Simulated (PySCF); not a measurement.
**Partial charges of [ZrF7]3-**

Compound: [ZrF7]3- (charge -3 and singlet state).
Z-matrix (Å and degrees, PBE0-D3(BJ)/def2-SVP geometry), rows numbered from 1:
```
Zr
F   1  2.0846
F   1  2.0864  2  162.70
F   1  2.0923  2   80.55  3   -58.78
F   1  2.0978  2  113.44  3  -129.03
F   1  2.1047  2   76.37  3   165.92
F   1  2.0922  2  102.00  3    95.41
F   1  2.0936  2   80.67  3    20.79
```

Density: PBE0/pcSseg-1 (def2-TZVP on Zr) (PySCF); schemes: Mulliken and ESP-fitted. Whether so highly charged an anion holds all its electrons in the gas phase wasn't checked; a finite basis holds them in any case. No counter-ion or solvent screens the charge of this multiply charged ion. Atoms past krypton carry effective core potentials; spin–orbit coupling is left out. The pcSseg-1 basis has no diffuse functions, a weakness for an anion. The HOMO energy is positive at this level (+5.43 eV), so the outermost electrons may be held by the finite basis alone.

Task: At which atom do the 2 schemes differ most?

Result: At Zr1: from +1.249 (Mulliken) to +2.191 e (ESP-fitted), 0.942 e apart.

Task: Which atoms carry the lowest charge in the Mulliken and ESP-fitted schemes?

Result: All schemes pick atoms of one kind: Mulliken F2 and F3 (-0.608); ESP-fitted F6 (-0.749).

Task: Tabulate the Mulliken and ESP-fitted charges.

Result: In e:

```csv
atom,environment,Mulliken,ESP-fitted
Zr1,zirconium bonded to 7 F,+1.249,+2.191
F2,fluorine bonded to Zr,-0.608,-0.737
F3,fluorine bonded to Zr,-0.608,-0.737
F4,fluorine bonded to Zr,-0.607,-0.740
F5,fluorine bonded to Zr,-0.606,-0.746
F6,fluorine bonded to Zr,-0.606,-0.749
F7,fluorine bonded to Zr,-0.606,-0.741
F8,fluorine bonded to Zr,-0.607,-0.741
```

Mean size of the charges over all atoms: ESP-fitted 0.923 e, Mulliken 0.687 e. Each set sums to the total charge, -3, to within 0.001 e. The ESP scheme fits charges at the nuclei, held to the total charge, to the electrostatic potential on points at 1.4 to 2.0 times the van der Waals radii.

Task: How many electrons does the ESP-fitted scheme count on F4?

Result: Z − q = 9 − (-0.740) = 9.740.

Task: Sum the charges by element, for elements with more than one atom.

Result: 
```json
{"element": "F", "atoms": "7", "Mulliken": "-4.249", "ESP-fitted": "-5.191"}
```

Timing: the PBE0/pcSseg-1 Zr:def2-TZVP NMR shielding run behind this (8 atoms in its input) took 32 s on one thread (processor not recorded).
